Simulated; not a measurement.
Values are calculated unless marked as measured or tabulated.
Problem. The mean radii <r> (bohr) of the occupied orbitals of an atom or ion are listed with their occupations. Level of theory: scalar-relativistic Kohn-Sham, r2SCAN, spin-polarised, spherical densities, finite nucleus; meta-GGA in the generalised Kohn-Sham scheme; Fermi nuclear charge, rms radius of each element as measured or else 0.836 A^(1/3) + 0.57 fm (a radial shooting solver on a logarithmic mesh with Libxc functionals).

| orbital | occ. | <r> |
|---|---|---|
| 1s down | 1 | 0.01220 |
| 1s up | 1 | 0.01220 |
| 2s down | 1 | 0.05114 |
| 2s up | 1 | 0.05114 |
| 2p up | 3 | 0.04873 |
| 2p down | 3 | 0.04873 |
| 3s up | 1 | 0.1321 |
| 3s down | 1 | 0.1321 |
| 3p up | 3 | 0.1381 |
| 3p down | 3 | 0.1381 |
| 3d up | 5 | 0.1263 |
| 3d down | 5 | 0.1263 |
| 4s up | 1 | 0.2840 |
| 4s down | 1 | 0.2840 |
| 4p up | 3 | 0.3089 |
| 4p down | 3 | 0.3089 |
| 4d up | 5 | 0.3195 |
| 4d down | 5 | 0.3195 |
| 4f up | 7 | 0.3101 |
| 4f down | 7 | 0.3101 |
| 5s up | 1 | 0.5804 |
| 5s down | 1 | 0.5794 |
| 5p up | 3 | 0.6567 |
| 5p down | 3 | 0.6555 |
| 5d up | 5 | 0.7591 |
| 5d down | 5 | 0.7582 |
| 6s up | 1 | 1.279 |
| 6s down | 1 | 1.288 |
| 6p up | 3 | 1.607 |
| 6p down | 3 | 1.625 |
| 5f up | 7 | 1.128 |
| 5f down | 4 | 1.154 |

Name the element and its charge. Open shells, if any, are filled with parallel spins first.

Solution. Z = 99, einsteinium, charge +2: Es2+ in [Rn] 5f11. The 1s radius gives Z: for a bare nucleus <r> = (2 gamma + 1)/(2Z) with gamma = sqrt(1 - (Z/c)^2), 0.01203 bohr for Z = 99, and screening makes it slightly larger (0.01220 here). The occupations add up to 97, and the charge is Z minus that.

Cost: the calculation behind this took 0.26 s of wall time on one thread (processor not recorded).
